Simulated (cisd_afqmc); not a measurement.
Input (AFQMC/CISD/cc-pV(T+d)Z; cisd_afqmc is a phaseless AFQMC code with CISD trial states that reads the integrals written by the unnamed code): A basis named .json is the Basis Set Exchange file of that set.

Unnamed-code input:
```python
import cisd_afqmc

open("ham.yaml", "w").write("""\
crystal:
  periodic: [false, false, false]
  atoms:
    - {symbol: N, position_ang: [-0.47660730, -0.74958446, -0.68495007]}
    - {symbol: Al, position_ang: [0.27682551, 0.43537752, 0.39783624]}
    - {symbol: H, position_ang: [-0.59562592, -1.73652362, -0.47915464]}
    - {symbol: H, position_ang: [-0.85424671, -0.54376457, -1.60451124]}
    - {symbol: H, position_ang: [0.81161122, -0.07128899, 1.80145383]}
    - {symbol: H, position_ang: [0.37578083, 1.93876067, -0.09500856]}
basis:
  gaussian:
    orbitals: cc-pV_T+d_Z.json
magnetization: {spin_polarized: false}
correlation: {method: ccsd, electrons: outside_noble_gas, hamiltonian_folder: ham}
""")
rep = cisd_afqmc.dft("ham.yaml")
e_ccsd = rep["correlation"]["coupled_cluster"]["energy"]["hartree"]
out = cisd_afqmc.run("ham", e_ccsd, trial="CISD", walkers=1000, populations=1, threads=12, dt=0.005, steps=40, early=24, settle=10, least=100,
    cut=5e-5, rank_cut=2e-4, target=0.0004, seconds=1000, seed=4, memory=62639, gpu=True)
```

Output:

```
orbitals 119, occupied [6], factors 617 of 718, rank of the doubles 230 of 678
E(HF) = -298.755709
E(CCSD) on the cut factors = -299.087009, shift to the whole factors -0.000013
Energy of the trial state on the determinant = -299.086968
  tau behind 7.2 of longer steps, mean of the populations' last blocks
   2.0  -299.09898
   4.0  -299.09858
   6.0  -299.09762
   8.0  -299.09865
  10.0  -299.09712
  12.0  -299.09780
  14.0  -299.09848
  16.0  -299.09871
  18.0  -299.09782
  20.0  -299.09885
  22.0  -299.09732
blocks 100 (0 outliers left out), error by blocks joined: 1: 0.00013, 2: 0.00016, 4: 0.00018, 8: 0.00020
E(AFQMC/CISD) = -299.09810 +/- 0.00020
```
